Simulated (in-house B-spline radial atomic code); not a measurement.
Orbital energies and mean radii along the 2-electron series, configuration 1s2. The effective charge is n√(-2ε), a non-relativistic measure. Computed with a B-spline radial code for spherical atoms: Dirac-Hartree-Fock, average of the configuration, finite nuclei.

For ions that NIST doesn't list, the configuration is carried over from the isoelectronic series.

```tsv
ion	Z	energy of 1s1/2 (Eh)	mean radius of 1s1/2 (bohr)	effective charge of 1s1/2
Hs106+	108	-7086.94	0.010462	119.05
Mt107+	109	-7257.79	0.010287	120.48
Ds108+	110	-7432.59	0.010113	121.92
Rg109+	111	-7611.67	0.00994	123.38
Cn110+	112	-7794.66	0.0097691	124.86
Fl112+	114	-8173.61	0.0094317	127.86
Mc113+	115	-8370.11	0.0092648	129.38
Lv114+	116	-8571.09	0.0090996	130.93
Ts115+	117	-8777.22	0.0089353	132.49
Og116+	118	-8988.52	0.0087722	134.08
```

How does the screening of 1s1/2 change?

Z less the effective charge goes from -11.05 at Z = 108 to -16.08 at Z = 118.

Run times: 10 timed runs behind this took 0.09 to 0.23 s of wall time each (median 0.11 s), on one thread (processor not recorded).
